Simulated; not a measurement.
Reactions of `FCC[SiH2]Cl`.

Computed with an electronic-structure code on PBE0-D4/def2-TZVP structures; ΔE is electronic, products minus reactants. CCSD(T)/CBS adds triple-zeta CCSD(T) − MP2 to the extrapolated MP2 energy (def2 sets, frozen cores). This one scheme is used for every species. No spin–orbit coupling; open shells (•) take unrestricted orbitals. For Ge outer-core shells are correlated without core-valence functions, which leaves a few kJ/mol of doubt a bond. Scalar relativity is left out up to krypton. Each species was taken in one conformer, which may not be the lowest.

```
                                                                  reaction  CCSD/CBS(def2) (eV)  CCSD(T)/CBS(def2) (eV)
`FCC[SiH2]Cl` + `[CH3][AlH][SiH3]` → `FCC[SiH3]` + `[CH3][Al]([SiH3])[Cl]`                -0.79                   -0.79
              `FCC[SiH2]Cl` + `FC1CO1` → `FC[C@@H]1O[C@H]1F` + `C[SiH2]Cl`                -0.15                   -0.15
                                    `FCC[SiH2]Cl` + H₂ → `FCC[SiH3]` + HCl                 0.82                    0.86
                                         `FCC[SiH2]Cl` → `CCF` + `[SiH]Cl`                 1.98                    2.00
         `FCC[SiH2]Cl` + `N[SiH2][GeH3]` → `Cl[SiH2][GeH3]` + `N[SiH2]CCF`                 0.00                    0.01
                                 `FCC[SiH2]Cl` + H₂O → `OCC[SiH2]Cl` + H–F                 0.06                    0.05
                              `FCC[SiH2]Cl` → `[CH2]F`• + `[CH2][SiH2]Cl`•                 4.02                    4.14
                                     `FCC[SiH2]Cl` → `C[SiH2]Cl` + `[CH]F`                 3.74                    3.77
                             `FCC[SiH2]Cl` + `NBO` → `NBOCCF` + `[SiH3]Cl`                 0.88                    0.89
             `FCC[SiH2]Cl` + `[CH3][GeH3]` → `[CH3][GeH2][SiH2]Cl` + `CCF`                -0.18                   -0.18
```

Largest T1 diagnostic: 0.018, for `[CH]F`.

Wall-clock times of runs on species here (2 to 13 atoms): PBE0-D4/def2-TZVP relaxation (25 runs), 0.15 to 62 s each; PBE0-D4/def2-TZVP vibrational analysis (20 runs), 0.15 s to 3.6 min each. They ran on 2 to 4 threads of various Arm Neoverse processors (where recorded). Some hosts were shared, so the times are rough. The program was a development build.
